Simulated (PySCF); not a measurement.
CH₈InO₂P, singlet, geometry from GFN2-xTB (such geometries of metal compounds can be far from the true shape) (core potentials on In); DF-PBE/def2-TZVPPD (PySCF).

Input for PySCF:
```python
from pyscf import gto, scf, dft

mol = gto.M(
    atom='''
In    0.079827    0.227729    0.456581
C     2.215478    0.708635    0.691331
H     2.774315   -0.204930    0.533888
H     2.396402    1.089249    1.691332
H     2.495950    1.452720   -0.046584
O    -0.676585   -1.594234    0.579729
H    -1.561127   -1.584453    0.943056
O    -1.440730    1.469016    0.578773
H    -1.222805    2.393242    0.668493
P    -0.239669   -0.886195   -2.130949
H     0.164934   -2.194273   -1.972613
H    -0.128742   -0.890660   -3.519569
H    -1.589777   -1.176785   -2.122258
''',
    basis='def2-tzvppd',
    ecp={'In': 'def2-tzvppd'},
    charge=0,
    spin=0,
    verbose=4,
    max_memory=1800,
)

mf = dft.RKS(mol)
mf.xc = 'pbe'
mf = mf.density_fit(auxbasis='def2-universal-jkfit')
mf.kernel()
```

Task: Write the output that PySCF gives for this input, abridged.

Result: 
```
PySCF version 2.14.0

[INPUT] verbose = 4
[INPUT] num. atoms = 13
[INPUT] num. electrons = 66
[INPUT] charge = 0
[INPUT] spin (= nelec alpha-beta = 2S) = 0
[INPUT] symmetry False subgroup None
[INPUT] Mole.unit = angstrom
[INPUT] Symbol           X                Y                Z      unit          X                Y                Z       unit  Magmom
[INPUT]  1 In     0.079827000000   0.227729000000   0.456581000000 AA    0.150851167346   0.430345440621   0.862813043680 Bohr   0.0
[INPUT]  2 C      2.215478000000   0.708635000000   0.691331000000 AA    4.186646654999   1.339126072281   1.306426251422 Bohr   0.0
[INPUT]  3 H      2.774315000000  -0.204930000000   0.533888000000 AA    5.242695533273  -0.387261574707   1.008902101192 Bohr   0.0
[INPUT]  4 H      2.396402000000   1.089249000000   1.691332000000 AA    4.528543464360   2.058382291456   3.196154265713 Bohr   0.0
[INPUT]  5 H      2.495950000000   1.452720000000  -0.046584000000 AA    4.716661920608   2.745242935678  -0.088031001787 Bohr   0.0
[INPUT]  6 O     -0.676585000000  -1.594234000000   0.579729000000 AA   -1.278560349989  -3.012665638470   1.095529036468 Bohr   0.0
[INPUT]  7 H     -1.561127000000  -1.584453000000   0.943056000000 AA   -2.950102475664  -2.994182227245   1.782117560128 Bohr   0.0
[INPUT]  8 O     -1.440730000000   1.469016000000   0.578773000000 AA   -2.722585119445   2.776037912604   1.093722458293 Bohr   0.0
[INPUT]  9 H     -1.222805000000   2.393242000000   0.668493000000 AA   -2.310766553749   4.522571929806   1.263268686189 Bohr   0.0
[INPUT] 10 P     -0.239669000000  -0.886195000000  -2.130949000000 AA   -0.452908770548  -1.674665842959  -4.026909995416 Bohr   0.0
[INPUT] 11 H      0.164934000000  -2.194273000000  -1.972613000000 AA    0.311680088629  -4.146575012528  -3.727698319757 Bohr   0.0
[INPUT] 12 H     -0.128742000000  -0.890660000000  -3.519569000000 AA   -0.243287120729  -1.683103470105  -6.651021486509 Bohr   0.0
[INPUT] 13 H     -1.589777000000  -1.176785000000  -2.122258000000 AA   -3.004243129133  -2.223801357496  -4.010486385667 Bohr   0.0

nuclear repulsion = 352.26809911252
number of shells = 131
number of NR pGTOs = 480
number of NR cGTOs = 357
basis = def2-tzvppd
ecp = {'In': 'def2-tzvppd'}

******** <class 'pyscf.df.df_jk.DFRKS'> ********
method = DFRKS
initial guess = minao
damping factor = 0
level_shift factor = 0
DIIS = <class 'pyscf.scf.diis.CDIIS'>
diis_start_cycle = 1
diis_space = 8
diis_damp = 0
SCF conv_tol = 1e-09
SCF conv_tol_grad = None
SCF max_cycles = 50
direct_scf = False
XC library pyscf.dft.libxc version 7.1.2
    S. Lehtola, C. Steigemann, M. J. T. Oliveira, and M. A. L. Marques,  SoftwareX 7, 1–5 (2018)
XC functionals = pbe
    J. P. Perdew, K. Burke, and M. Ernzerhof,  Phys. Rev. Lett. 77, 3865 (1996)
    J. P. Perdew, K. Burke, and M. Ernzerhof,  Phys. Rev. Lett. 78, 1396 (1997)
    J. P. Perdew, K. Burke, and M. Ernzerhof,  Phys. Rev. Lett. 77, 3865 (1996)
    J. P. Perdew, K. Burke, and M. Ernzerhof,  Phys. Rev. Lett. 78, 1396 (1997)
radial grids:
    Treutler-Ahlrichs [JCP 102, 346 (1995); DOI:10.1063/1.469408] (M4) radial grids

becke partition: Becke, JCP 88, 2547 (1988); DOI:10.1063/1.454033
pruning grids: <function nwchem_prune>
grids dens level: 3
symmetrized grids: False
atomic radii adjust function: <function treutler_atomic_radii_adjust>
small_rho_cutoff = 0
Set gradient conv threshold to 3.16228e-05
Initial guess from minao.
tot grids = 161800
init E= -691.829374561724
  HOMO = -0.557599114807147  LUMO = -0.49141186284895  gap/eV = 1.80105
cycle= 1 E= -722.917438074888  delta_E= -31.1  |g|= 2.79  |ddm|= 47.3
  HOMO = 0.0488863663298878  LUMO = 0.0659902060294022  gap/eV = 0.46542
cycle= 2 E= -652.86362399673  delta_E= 70.1  |g|= 11.2  |ddm|=  146
  HOMO = -0.23477245201857  LUMO = -0.177256647833219  gap/eV = 1.56508
cycle= 3 E= -724.344939303472  delta_E= -71.5  |g|= 0.834  |ddm|=  146
  HOMO = -0.16681625512063  LUMO = -0.0987284218622032  gap/eV = 1.85276
cycle= 4 E= -724.390794936042  delta_E= -0.0459  |g|= 0.916  |ddm|= 2.34
  HOMO = -0.188296120921237  LUMO = -0.047634694713783  gap/eV = 3.82759
cycle= 5 E= -724.549218040645  delta_E= -0.158  |g|= 0.467  |ddm|= 1.08
  HOMO = -0.211537612839714  LUMO = -0.0513941669806458  gap/eV = 4.35773
cycle= 6 E= -724.591971951058  delta_E= -0.0428  |g|= 0.156  |ddm|= 0.421
  HOMO = -0.227570602841992  LUMO = -0.0593387921395982  gap/eV = 4.57782
cycle= 7 E= -724.596210585133  delta_E= -0.00424  |g|= 0.0627  |ddm|= 0.163
  HOMO = -0.226646504867459  LUMO = -0.0585690464391337  gap/eV = 4.57362
cycle= 8 E= -724.597044306188  delta_E= -0.000834  |g|= 0.017  |ddm|= 0.0994
  HOMO = -0.226558526413233  LUMO = -0.0583921112248724  gap/eV = 4.57604
cycle= 9 E= -724.597104699851  delta_E= -6.04e-05  |g|= 0.00609  |ddm|= 0.0301
  HOMO = -0.226620974085244  LUMO = -0.0584242749687078  gap/eV = 4.57687
cycle= 10 E= -724.597115169026  delta_E= -1.05e-05  |g|= 0.00111  |ddm|= 0.00728
  HOMO = -0.226591541888326  LUMO = -0.0584367865597757  gap/eV = 4.57572
cycle= 11 E= -724.597115303126  delta_E= -1.34e-07  |g|= 0.000748  |ddm|= 0.00147
  HOMO = -0.226619185325316  LUMO = -0.0584377573512052  gap/eV = 4.57645
cycle= 12 E= -724.597115420556  delta_E= -1.17e-07  |g|= 0.00015  |ddm|= 0.000679
  HOMO = -0.226620014536422  LUMO = -0.0584420646217779  gap/eV = 4.57636
cycle= 13 E= -724.597115423825  delta_E= -3.27e-09  |g|= 7.42e-05  |ddm|= 0.0002
  HOMO = -0.226618211660374  LUMO = -0.0584398428070626  gap/eV = 4.57637
cycle= 14 E= -724.597115425759  delta_E= -1.93e-09  |g|= 8.8e-06  |ddm|= 9.55e-05
  HOMO = -0.226618134102014  LUMO = -0.0584396071764926  gap/eV = 4.57637
cycle= 15 E= -724.597115425769  delta_E= -1.05e-11  |g|= 5.29e-06  |ddm|= 1.24e-05
  HOMO = -0.226617722830808  LUMO = -0.0584397660544741  gap/eV = 4.57636
Extra cycle  E= -724.59711542574  delta_E= 2.98e-11  |g|= 1.33e-05  |ddm|= 1.67e-05
converged SCF energy = -724.59711542574
```
